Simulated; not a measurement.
Reaction (formal exchange of groups at the Si–S bond): `C[SiH2]SCF` + `F[SiH2][SiH3]` → `C[SiH2][SiH2][SiH2]F` + `FCS`

Gas-phase electronic energies from the program, PBE0-D4/def2-TZVP geometries. CCSD(T)/CBS adds triple-zeta CCSD(T) − MP2 to the extrapolated MP2 energy (def2 sets, frozen cores). Functionals use def2-TZVPP. Each species was taken in one conformer, which may not be the lowest.

```
             level  ΔE (eV)
               PBE     0.43
            r2SCAN     0.51
              PBE0     0.46
    MP2/def2-TZVPP     0.61
SCS-MP2/def2-TZVPP     0.60
   CCSD/def2-TZVPP     0.53
SCS-MP2/def2-QZVPP     0.62
     MP2/CBS(def2)     0.63
```

Question: What does CCSD(T)/CBS give? (Estimate.)

Answer: the program gave: +0.54 eV. The listed levels differ from it by -0.11, -0.03, -0.08, 0.07, 0.06, -0.01, 0.08, 0.09 eV.

Largest T1 diagnostic among the species: 0.012.

From PBE to PBE0 (25 % exact exchange), in def2-TZVPP and without D4, ΔE moves by +0.03 eV.

CCSD(T)/CBS has its own doubt, a few kJ/mol and more with outer-core shells, so smaller differences from it don't rank the levels.

Wall times of runs on species here: PBE0-D4/def2-TZVP vibrational analysis (2 runs), 38 to 40 s each. They ran on 2 threads of Arm Neoverse V1 (where recorded). Some shared hosts; development build.
